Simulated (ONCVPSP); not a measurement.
## How hard is this Np (Z = 93) ONCV potential?

Np, optimised norm-conserving Vanderbilt (ONCV), made with ONCVPSP 4.0.1 (PBE, scalar-relativistic). Core [Xe] 4f14 5d10, reference 5f4 6s2 6p6 6d1 7s2. Waves: 6s+7s: rc 2.10 bohr, ncon 4, nbas 9, qcut 5.8 1/bohr, 2 projectors; 6p: rc 2.45 bohr, ncon 4, nbas 7, qcut 4.3 1/bohr, 3 projectors, debl 0.5 Ha; 6d: rc 3.45 bohr, ncon 3, nbas 8, qcut 4.6 1/bohr, 2 projectors, debl 1.8 Ha; 5f: rc 1.40 bohr, ncon 4, nbas 9, qcut 11.9 1/bohr, 2 projectors, debl 2 Ha. Local part: polynomial inside 1.35 bohr (lpopt 5, dvloc0 4 Ha). Core correction: none.

In the p channel the program set the typed energies aside and used -0.882, 0.250, 0.750 Ha.

**Question.** For each optimised wave give the share of its norm inside rc, the residual kinetic energy above qcut (Ha) and the cutoffs (Ha) for errors of 10, 1, 0.1 and 0.01 mHa per electron.

**Answer.**

```json
{"wave": "6s", "norm inside rc": "0.919", "residual KE": "4.7e-06", "10 mHa": "9.7", "1 mHa": "12.4", "0.1 mHa": "14.3", "0.01 mHa": "16.7"}
{"wave": "7s", "norm inside rc": "0.054", "residual KE": "3.1e-06", "10 mHa": "7.8", "1 mHa": "11.3", "0.1 mHa": "13.7", "0.01 mHa": "16.1"}
{"wave": "6p", "norm inside rc": "0.873", "residual KE": "1.2e-04", "10 mHa": "3.6", "1 mHa": "5.5", "0.1 mHa": "9.9", "0.01 mHa": "23.9"}
{"wave": "p projector 2", "norm inside rc": "0.132", "residual KE": "2.8e-04", "10 mHa": "3.5", "1 mHa": "6.5", "0.1 mHa": "13.4", "0.01 mHa": "28.5"}
{"wave": "p projector 3", "norm inside rc": "0.098", "residual KE": "3.7e-04", "10 mHa": "3.6", "1 mHa": "7.5", "0.1 mHa": "11.9", "0.01 mHa": "25.4"}
{"wave": "6d", "norm inside rc": "0.640", "residual KE": "1.3e-09", "10 mHa": "3.6", "1 mHa": "5.1", "0.1 mHa": "6.5", "0.01 mHa": "7.6"}
{"wave": "d projector 2", "norm inside rc": "0.223", "residual KE": "4.5e-08", "10 mHa": "4.8", "1 mHa": "6.4", "0.1 mHa": "7.4", "0.01 mHa": "8.3"}
{"wave": "5f", "norm inside rc": "0.593", "residual KE": "1.4e-06", "10 mHa": "43.7", "1 mHa": "53.0", "0.1 mHa": "60.4", "0.01 mHa": "66.1"}
{"wave": "f projector 2", "norm inside rc": "0.069", "residual KE": "1.4e-06", "10 mHa": "39.8", "1 mHa": "50.9", "0.1 mHa": "59.3", "0.01 mHa": "65.9"}
```

The occupied waves need 53 Ha and 60 Ha for 1 and 0.1 mHa. Note: ghosts flagged at negative energy: s at -6.1 eV; GHOST(+) flagged for p at 206.5 eV. A true bound ghost makes a file unfit for plane-wave use. 2 of 4 tests not solved or not reliable.

The ONCVPSP run behind this took 8.1 s (wall time) on one thread (processor not recorded).
